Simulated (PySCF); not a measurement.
Spectrum to structure. Method: TDDFT wB97X-D/def2-SVPD, vertical, gas phase, core orbitals frozen in the response in PySCF 2.14.0, density-fitted response routines. Geometries: GFN2-xTB, one conformer each.

```
state  E (eV)       f
   S1    6.40  0.0003
   S2    7.15   0.052
   S3    7.21  0.0012
   S4    7.60  0.0046
   S5    7.77   0.022
   S6    7.90   0.014
   S7    8.13  0.0042
   S8    8.24  0.0001
```

Triplets computed (Tamm–Dancoff): 6.17, 6.97, 7.10 eV.

Task: Which candidate is it? All have the formula C2H13NSi3.
A. `CN(C)[SiH2][SiH2][SiH3]`
B. `[SiH3]C[SiH2][SiH2]NC`
C. `C[SiH2]N([SiH3])[SiH2]C`

Result: C. Its S1, at 6.40 eV, is the highest among the candidates; the nearest of the others has S1 at 5.48 eV. S1 is HOMO→LUMO (85%), HOMO→LUMO+1 (10%). Löwdin shares by element: HOMO nitrogen 49%, silicon 24% (atoms not listed hold the other 28%); LUMO silicon 52%, hydrogen 6% or more (atoms not listed hold the other 42%). At the same level the other candidates give, for their lowest levels:
- `CN(C)[SiH2][SiH2][SiH3]`: 4.95 eV (f 0.018); 5.32 eV (f 0.005); 6.23 eV (f 0.077); 6.35 eV (f 0.007); 6.80 eV (f 0.013); T1 4.64 eV; HOMO -8.04, LUMO 1.09 eV
- `CN[SiH2][SiH2]C[SiH3]`: 5.48 eV (f 0.004); 6.45 eV (f 0.019); 6.80 eV (f 0.013); 6.95 eV (f 0.024); 7.06 eV (f 0.008); T1 5.26 eV; HOMO -8.60, LUMO 1.26 eV

The values belong to the conformer `[CH3:1][SiH2:2][N:3]([SiH3:4])[SiH2:5][CH3:6]`: C1–Si2–N3–Si4 -173°, Si2–N3–Si5–C6 177°.

Time and hardware: 3 timed runs behind this (TDDFT wB97X-D/def2-SVPD; inputs of 19 atoms) needed 98 s to 3.9 min of wall time each, on one thread of Arm Neoverse N1 or Intel Xeon at 2.5 GHz. The hosts were shared with other jobs.
